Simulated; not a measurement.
`BC(N)=[Se]`. Total charge 0; spin multiplicity 1.

```xyz
8

B    -1.0909   -0.5642   -0.4262
C     0.1807    0.2178   -0.0995
N     1.1343    0.3382    0.7829
Se   -0.1410    1.0934   -1.6503
H    -0.9862   -1.6321   -0.9555
H    -2.1202   -0.2196    0.0772
H     1.8743    1.0152    0.6695
H     1.1491   -0.2488    1.6020
```

List the harmonic frequencies (cm⁻¹, unscaled) at PBE0-D4/def2-TZVP. (Best estimate.)

The program gave: 280, 314, 316, 554, 627, 643, 670, 842, 848, 926, 1163, 1228, 1566, 1669, 2566, 2648, 3556, 3678.

Is this a minimum?

Yes, all 18 modes are real.

Give the ideal-gas thermochemistry at 298.15 K and 1 bar (rigid rotor, harmonic oscillator; point group Cs, symmetry number 1).

Zero-point energy 144.1 kJ/mol; H(298) − E = 159.5 kJ/mol; entropy 302.6 J/(mol·K), of which translation 168.5, rotation 107.1, vibration 27.0; G(298) − E = 69.2 kJ/mol.

Wall times of runs on this molecule (8 atoms): PBE0-D4/def2-TZVP relaxation, 20 s; PBE0-D4/def2-TZVP vibrational analysis, 93 s. They ran on 2 threads of Intel Xeon Platinum 8488C. The hosts were shared, and the program was a development build.
